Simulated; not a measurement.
`C[S][Hf]([OH])([F])[Cl]` + `[F][Zn][Br]` → `[OH][Hf]([F])([Cl])[Br]` + `C[S][Zn][F]`  (redistribution)

Gas-phase electronic energies from the program, PBE0-D4/def2-TZVP geometries. CCSD(T)/CBS adds triple-zeta CCSD(T) − MP2 to the extrapolated MP2 energy (def2 sets, frozen cores). DFT in def2-TZVPP. Elements past krypton have def2 core potentials. For Br, Hf outer-core shells are correlated without core-valence functions, which leaves a few kJ/mol of doubt a bond. Scalar relativity is left out up to krypton. One conformer a species, not always the lowest.

Question: Is it downhill or uphill in electronic energy at CCSD(T)/CBS, and by how much? (An estimate is asked.)

Answer: the program gave: Downhill: ΔE = -17.5 kJ/mol.

Question: What do these levels give: PBE-D4, ωB97X-V, ωB97M-V, PBE, r2SCAN, MP2/def2-TZVPP? (Estimate.)

Answer: The calculation gave: PBE-D4 -24.2, ωB97X-V -20.6, ωB97M-V -21.8, PBE -25.7, r2SCAN -24.4, MP2/def2-TZVPP -22.4 kJ/mol.

Largest T1 diagnostic among the species: 0.015.

From PBE to PBE0 (25 % exact exchange), in def2-TZVPP and without D4, ΔE moves by +3.3 kJ/mol. In def2-TZVPP, CCSD(T) changes the Hartree–Fock value by −5.4 kJ/mol (the triples alone add −0.3 kJ/mol) and MP2 by −8.4 kJ/mol.

Wall times of runs on species here: CCSD(T)/def2-TZVPP single point (2 runs), 6 s to 4 min each. They ran on 2 to 4 threads of AMD EPYC 7R13 or Arm Neoverse V2, plus one NVIDIA H100 GPU for one of the runs. Shared hosts and GPUs; development build.
